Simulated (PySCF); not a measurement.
F4Se, charge -1, doublet, geometry from GFN2-xTB (a state made from the parent by changing its charge; the spin is typed, not shown lowest). Base run: HF/3-21G in PySCF.

PySCF was given this input:
```python
from pyscf import gto, scf

mol = gto.M(
    atom='''
Se   -0.000257    0.000685    0.132425
F     1.147607    1.568263   -0.130961
F     1.569159   -1.147982   -0.116094
F    -1.147122   -1.569557   -0.119176
F    -1.568674    1.146688   -0.134043
''',
    basis='3-21g',
    charge=-1,
    spin=1,
    verbose=4,
)

mf = scf.UHF(mol)
mf.kernel()
```

The base run was repeated with changes; each row names its change, and settings that it needs were set with it.

```tsv
change	ΔE vs base (kcal/mol)	<S^2>	SCF cycles
base	0.000	0.791	14
charge = 1; multiplicity = 2	388.0	0.879	22
charge = -1; multiplicity = 6	302.3	8.774	12
charge = 1; multiplicity = 2; reference = restricted open-shell	392.8	0.750	13
charge = 0; multiplicity = 3	101.6	2.158	13
charge = -1; multiplicity = 6; reference = restricted open-shell	314.5	8.750	12
charge = -1; multiplicity = 4; reference = restricted open-shell	99.7	3.750	15
charge = 0; multiplicity = 3; reference = restricted open-shell	115.8	2.000	10
charge = 0; multiplicity = 1	109.7	0.000	12
charge = -2; multiplicity = 1	106.2	0.000	8
reference = restricted open-shell	3.78	0.750	10
charge = -1; multiplicity = 4	94.8	3.758	18
```

Open shells are given as the SCF converged; they aren't shown to be the lowest states, and a large step between rows can be another state.

All states are at the same geometry, so the differences are vertical. Another spin state of an ion may lie lower. Anions depend strongly on diffuse functions, and one that lies above the neutral species isn't bound at this level. A row whose <S^2> is well above S(S+1) is a mixture of spin states.
